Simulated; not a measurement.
The astatine ion At3+, 82 electrons, occupied as [Xe] 4f14 5d9 6s2 6p3 (not the ground configuration).

Calculated with a radial shooting solver on a logarithmic mesh with Libxc functionals: scalar-relativistic Kohn-Sham, PBE, spin-unpolarised, spherical densities, finite nucleus; Fermi nuclear charge, rms radius 5.5391 fm.

Energy parts (hartree):
| part | energy |
|---|---|
| total | -22856.4153 |
| kinetic | 26094.0309 |
| electron-nucleus | -57145.5615 |
| Hartree | 8604.7751 |
| exchange-correlation | -409.6598 |

Orbitals (lengths in bohr, moments of r in powers of bohr):
| orbital | occ. | eigenvalue (hartree) | <r^2> | <r^4> |
|---|---|---|---|---|
| 1s | 2 | -3524.087 | 0.0003253 | 2.954e-07 |
| 2s | 2 | -640.0987 | 0.004911 | 0.00004198 |
| 2p | 6 | -544.8534 | 0.004236 | 0.00003569 |
| 3s | 2 | -157.2369 | 0.03151 | 0.001496 |
| 3p | 6 | -130.1993 | 0.03293 | 0.001698 |
| 3d | 10 | -103.8223 | 0.02731 | 0.001304 |
| 4s | 2 | -38.09089 | 0.1489 | 0.03183 |
| 4p | 6 | -29.23089 | 0.1713 | 0.04305 |
| 4d | 10 | -19.34693 | 0.1902 | 0.05646 |
| 4f | 14 | -8.53362 | 0.2067 | 0.08032 |
| 5s | 2 | -8.20265 | 0.6916 | 0.6785 |
| 5p | 6 | -5.63111 | 0.8889 | 1.148 |
| 5d | 9 | -2.75097 | 1.371 | 2.950 |
| 6s | 2 | -1.83180 | 3.649 | 19.04 |
| 6p | 3 | -1.25385 | 5.380 | 41.98 |

The highest occupied level is 6p at -34.119 eV. Summed over all electrons, <r^2> = 49.19 bohr^2, which gives a Langevin (diamagnetic) susceptibility term of -39 x 10^-6 cm^3/mol. The density falls to 0.001 e/bohr^3 at r = 3.82 bohr. The electron density at the nucleus is 3.807e+06 e/bohr^3 (large components only).

Time and hardware: the calculation behind this took 0.2 s of wall time on one thread (processor not recorded).
